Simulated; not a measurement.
The numbers below are computed, except where a source is named.
Species: Md2+. Configuration: [Rn] 5f12 7d1 (not the ground configuration). Code: a radial shooting solver on a logarithmic mesh with Libxc functionals. Model: Dirac Kohn-Sham, PBEsol, spin-unpolarised, spherical densities, finite nucleus; open shells are shared between the two j in proportion to 2j + 1; Fermi nuclear charge, rms radius 5.89 fm (estimated from 0.836 A^(1/3) + 0.57 fm).

X-ray form factor f0, the Fourier transform of the density (f0(0) = 99):

sin(theta)/lambda (1/angstrom)  f0 (electrons)
0.05                                    97.600
0.1                                     94.640
0.15                                    90.966
0.2                                     86.543
0.25                                    81.732
0.3                                     76.949
0.4                                     68.273
0.5                                     61.109
0.6                                     55.260
0.8                                     46.298
1                                       39.705
1.25                                    33.443
1.5                                     28.421
2                                       20.770

Timing: the run behind this took 0.24 s (wall time) on one thread (processor not recorded).
